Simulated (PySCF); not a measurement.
The isolated species `FC(F)=C(F)C1CC1` is ionised with Mg Kα (hν = 1253.6 eV). Calculated photoelectron kinetic energies of its computed core levels, recoil neglected:

```csv
line,kinetic energy (eV)
1,962.66
2,962.11
3,960.41
4,958.69
5,560.16
6,559.58
7,559.49
```

Level of theory: delta-SCF UKS SCAN, pcX-2 on the ionised atom, pcseg-1 elsewhere, spin-free X2C in PySCF 2.14.0.

Which element, shell and site does each line come from? Numbering: `[F:1][C:2]([F:3])=[C:4]([F:5])[CH:6]1[CH2:7][CH2:8]1`.

Against the vacuum level, binding energy = hν − kinetic energy.

| line | binding energy (eV) | level | atoms | environment |
| --- | --- | --- | --- | --- |
| 1 | 290.94 | C 1s | C7/C8 | three-membered-ring carbon |
| 2 | 291.49 | C 1s | C6 | allylic carbon |
| 3 | 293.19 | C 1s | C4 | vinylic C–F carbon |
| 4 | 294.91 | C 1s | C2 | =CF2 carbon |
| 5 | 693.44 | F 1s | F5 | vinyl fluorine |
| 6 | 694.02 | F 1s | F3 | vinyl fluorine |
| 7 | 694.11 | F 1s | F1 | vinyl fluorine |

Where does line 4 move with hν = 800.0 eV?

To 800.0 − 294.91 = 505.09 eV; every photoline shifts by the change in photon energy, -453.6 eV.

Lowest listed C 1s: C7/C8, bonded to 2 C and 2 H. Highest, 3.97 eV above it: C2, bonded to 2 F and C (double bond). The widest gap between neighbouring values is 1.72 eV, between 293.19 and 294.91 eV.

Give the binding energy of F 1s of F5 in hartree and in kJ/mol.

693.44 eV = 25.4835 Eh = 66907 kJ/mol.

Other core shells, valence and Auger electrons aren't listed. Atoms equivalent by their bonding share one computed value, that of the first of them. Geometry: PBE0-D3(BJ)/def2-SVP, one conformer, isolated molecule.

On an Arm Neoverse V1 with one thread, no GPU (shared host), this took 65 s.

Conformer computed: `[F:1][C:2]([F:3])=[C:4]([F:5])[CH:6]1[CH2:7][CH2:8]1`: C2–C4–C6–C7 148°.
